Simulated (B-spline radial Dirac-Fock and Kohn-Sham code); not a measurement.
K-line shifts caused by a second vacancy in Bk

System: atomic berkelium, [Rn] 5f10 7s1 (not the ground configuration).

Calculated with an atomic code on a B-spline grid, using Dirac-Fock (average of configuration) total-energy differences with a finite nucleus, the Breit interaction including its frequency dependence, and self-energy and vacuum-polarisation corrections. Each two-hole energy is an average over J within one jj subconfiguration, not an observable level; in light atoms, where LS coupling holds, the j-resolved values are not observed lines, and for a K spectator the Kα1 hypersatellite is nearly forbidden. The model has no electron correlation.

Lines without a spectator: Kα2 (K-L2) 107179.2 eV, Kα1 (K-L3) 112115.4 eV, Kβ3 (K-M2) 125402.7 eV, Kβ1 (K-M3) 126565.2 eV. Shifts in eV with one spectator hole (a dash: not computed, or left out as unreliable):

| spectator hole | Kα2 | Kα1 | Kβ3 | Kβ1 |
| --- | --- | --- | --- | --- |
| K (1s) | +1545.7 | +1766.4 | +2034.2 | +2087.7 |
| L2 (2p1/2) | +225.7 | +336.1 | – | +562.3 |
| L3 (2p3/2) | +115.3 | +147.1 | +327.1 | – |
| M2 (3p1/2) | – | +59.3 | +97.0 | +116.8 |
| M3 (3p3/2) | +20.32 | – | +63.4 | +67.9 |
| M4 (3d3/2) | +5.57 | +3.84 | – | – |
| M5 (3d5/2) | -0.96 | +5.38 | – | – |
